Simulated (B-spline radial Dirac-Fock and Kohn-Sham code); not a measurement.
Model: relaxed Dirac-Fock hole states (ΔSCF) with Breit and QED corrections and a finite nucleus. Program: an atomic code on a B-spline grid. Correlation energy is missing from these numbers.

Q: Identify the element and charge state from the binding energies below (tabulated ground configuration; the least bound level is included).

| level | binding energy (eV) |
| --- | --- |
| 1s | 11394.9 |
| 2s | 1711.8 |
| 2p1/2 | 1543.1 |
| 2p3/2 | 1511.8 |
| 3s | 437.6 |
| 3p1/2 | 377.8 |
| 3d | 284.1 |

A: Ge¹⁰⁺: Z = 32 with 22 electrons, [Ar] 3d4. The hydrogen-like estimate √(E/Ry) = 28.9 for the K level lies 3.1 below Z; the outermost level, at 284.1 eV, fixes the charge.

Q: Identify the element and charge state from the binding energies below (tabulated ground configuration; the least bound level is included).

| level | binding energy (eV) |
| --- | --- |
| K | 134990.3 |
| L3 | 19961.4 |
| M1 | 6824.8 |
| N3 | 1353.0 |
| N6 | 594.3 |
| O4 | 195.1 |
| O6,7 | 54.35 |

A: Cf⁴⁺: Z = 98 with 94 electrons, [Rn] 5f8. The hydrogen-like estimate √(E/Ry) = 99.6 for the K level lies 1.6 above Z (screening lowers it, relativity raises it); the outermost level, at 54.35 eV, fixes the charge.

Q: An atom or ion in its tabulated ground configuration has these computed binding energies (the last is its least bound level). Which is it?

```csv
level,binding energy (eV)
3s,3675.5
3d3/2,2534.5
3d5/2,2448.9
4d3/2,592.8
5s,333.2
4f7/2,318.1
5p,275.2
```

A: Au¹²⁺: Z = 79 with 67 electrons, [Kr] 4d10 4f14 5s2 5p5.
